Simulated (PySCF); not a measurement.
Species: C₅H₅NO.
SMILES with atom numbers: `[CH:1]#[C:2]/[CH:3]=[CH:4]\[NH:5][CH:6]=[O:7]` (hydrogens: H8 on C1; H9 on C3; H10 on C4; H11 on N5; H12 on C6)

Theory: core-valence-separated Tamm–Dancoff BHandHLYP/aug-pcX-1 (pcseg-1 on H) in PySCF, non-relativistic, gas phase, PBE0-D3(BJ)/def2-SVP geometry. The energies are unshifted.

(1) What does the N 1s absorption edge look like?

(2) What does the O 1s absorption edge look like?

(3) What does the C 1s absorption edge look like?

Results:

(1) 
```csv
E (eV),f,core hole on,main final orbital,polarisation
400.27,0.0058,N5,LUMO (77 %),out of plane
400.76,0.0309,N5,LUMO+4 (37 %),out of plane
401.12,0.0228,N5,LUMO+1 (59 %),in plane
402.92,0.0004,N5,LUMO+2 (54 %),–
403.37,0.0004,N5,LUMO+3 (52 %),–
403.56,0.0062,N5,spread,in plane
403.66,0.0003,N5,LUMO+10 (55 %),–
```

The first line with a tenth or more of the strongest one's intensity is at 400.27 eV (f = 0.006), with the hole on N5 (amide nitrogen), polarised out of plane. The strongest listed is at 400.76 eV (f = 0.031; N5).

(2) 
| E (eV) | f | core hole on | main final orbital | polarisation |
| --- | --- | --- | --- | --- |
| 529.17 | 0.0435 | O7 | LUMO (47 %) | out of plane |
| 533.52 | 0.0015 | O7 | LUMO+1 (44 %) | in plane |
| 533.70 | 0.0026 | O7 | LUMO (48 %) | out of plane |
| 533.83 | 0.0001 | O7 | LUMO+1 (35 %) | – |
| 534.44 | 0.0040 | O7 | LUMO+2 (41 %) | in plane |
| 534.84 | 0.0000 | O7 | LUMO+10 (60 %) | – |
| 534.94 | 0.0015 | O7 | spread | in plane |

The first line with a tenth or more of the strongest one's intensity is at 529.17 eV (f = 0.044), with the hole on O7 (amide oxygen), polarised out of plane: a 1s→π* resonance. It is also the strongest listed.

(3) 
| E (eV) | f | core hole on | main final orbital | polarisation |
| --- | --- | --- | --- | --- |
| 283.23 | 0.0427 | C1 | LUMO (65 %) | out of plane |
| 283.26 | 0.0515 | C3 | LUMO (81 %) | out of plane |
| 283.44 | 0.0634 | C4 | LUMO (76 %) | out of plane |
| 283.55 | 0.0687 | C1 | spread | in plane |
| 283.59 | 0.0438 | C2 | LUMO (64 %) | out of plane |
| 283.68 | 0.0489 | C2 | spread | in plane |
| 284.59 | 0.0810 | C6 | LUMO (44 %) | out of plane |
| 285.93 | 0.0091 | C1 | LUMO+1 (32 %) | in plane |
| 286.13 | 0.0114 | C3 | LUMO+2 (55 %) | in plane |
| 286.55 | 0.0063 | C1 | LUMO+1 (39 %) | in plane |
| 286.58 | 0.0236 | C2 | LUMO (30 %) | out of plane |
| 286.65 | 0.0002 | C2 | LUMO+1 (47 %) | – |
| 286.99 | 0.0018 | C3 | LUMO+1 (34 %) | in plane |
| 287.11 | 0.0057 | C1 | LUMO+2 (44 %) | in plane |
| 287.31 | 0.0013 | C1 | LUMO+4 (53 %) | out of plane |
| 287.38 | 0.0001 | C2 | LUMO+1 (35 %) | – |
| 287.49 | 0.0033 | C3 | LUMO+1 (43 %) | in plane |
| 287.60 | 0.0005 | C2 | LUMO+3 (59 %) | – |
| 287.60 | 0.0151 | C4 | LUMO+2 (40 %) | in plane |
| 287.64 | 0.0072 | C3 | LUMO+4 (53 %) | out of plane |
| 287.73 | 0.0104 | C1 | spread | out of plane |
| 287.92 | 0.0006 | C1 | LUMO+6 (33 %) | – |

The first line with a tenth or more of the strongest one's intensity is at 283.23 eV (f = 0.043), with the hole on C1 (terminal alkyne carbon), polarised out of plane: a 1s→π* resonance. The strongest listed is at 284.59 eV (f = 0.081; C6, 1s→π*).

Roots within 0.03 eV whose holes lie on the same, on equivalent or on shared atoms are summed into one line, and the highest roots are left out, as the search may have cut off their partners. Final orbitals are the ground state's empty Kohn–Sham orbitals. A dash: too weak, shared between unlike atoms, or no plane or axis to refer to.

Question: What length of transition dipole belongs to the line at 401.12 eV?

Answer: From f = (2/3) ΔE |μ|² in atomic units, with ΔE = 14.741 Eh and f = 0.0228: |μ| = 0.048 au = 0.12 D.

The list ends where the root search ended, not at a threshold.

Time: 27 s of wall time; peak memory 1.1 GiB. Hardware: one thread, Intel Xeon Platinum 8488C (x86_64), no GPU (shared host).

Conformer computed: `[CH:1]#[C:2]/[CH:3]=[CH:4]\[NH:5][CH:6]=[O:7]`: C3–C4–N5–C6 -179°, C4–N5–C6–O7 0°.

One conformer stands for the species.
